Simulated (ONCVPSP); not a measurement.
**fermium: excitation energies, all-electron against ONCV**

Fm (Z = 100), optimised norm-conserving Vanderbilt (ONCV), made with ONCVPSP 4.0.1 (PBE, fully relativistic). Core [Xe] 4f14, reference 5d10 5f12 6s2 6p6 7s1 (charge +1). Waves: 6s+7s: rc 1.95 bohr, ncon 4, nbas 8, qcut 5 1/bohr, 2 projectors; 6p: rc 1.65 bohr, ncon 3, nbas 8, qcut 4.4 1/bohr, 1 projector; 5d: rc 1.30 bohr, ncon 3, nbas 8, qcut 11.6 1/bohr, 1 projector; 5f: rc 1.60 bohr, ncon 4, nbas 9, qcut 10.6 1/bohr, 2 projectors, debl 1.7 Ha. Local part: polynomial inside 0.95 bohr (lpopt 5, dvloc0 -1 Ha). Core correction: polynomial model core, fcfact 0.15.

Open shells are filled in proportion to 2j + 1.

Energies are relative to the spin-unpolarised reference configuration 5d10 5f12 6s2 6p6 7s1; without spin polarisation the order of configurations can differ from experiment.

| valence configuration | charge | ΔE all-electron (eV) | error AE − PS (meV) |
| --- | --- | --- | --- |
| 5d10 5f12 6s2 6p6 7s2 | 0 | -6.761 | -0.4 |
| 5d10 5f12 6s2 6p6 7s0 | +2 | 12.648 | +0.3 |
| 5d10 5f11 6s2 6p6 7s0 | +3 | 39.469 | +51 |

Task: What are ΔE and the potential's error for 5d10 5f12 6s2 6p6 7s1.5?

Result: ΔE = -4.071 eV all-electron; the error (AE − PS) is -0.1 meV.

Levels in the configuration 5d10 5f11 6s2 6p6 7s0:

```tsv
level	all-electron (eV)	pseudo (eV)
5d j=5/2	-160.731	-160.584
5d j=3/2	-175.073	-174.913
5f j=7/2	-33.593	-33.463
5f j=5/2	-35.677	-35.537
6s j=1/2	-89.018	-89.120
6p j=3/2	-49.410	-49.417
6p j=1/2	-65.121	-65.150
```

Note: ghosts flagged at negative energy: s at -372.5 eV, p3/2 at -246.1 eV, p1/2 at -179.6 eV; GHOST(+) flagged for f7/2 at 6.8 eV, f5/2 at 112.4 eV. A true bound ghost makes a file unfit for plane-wave use.

Cost: the ONCVPSP run behind this took 10 s of wall time on one thread (processor not recorded).
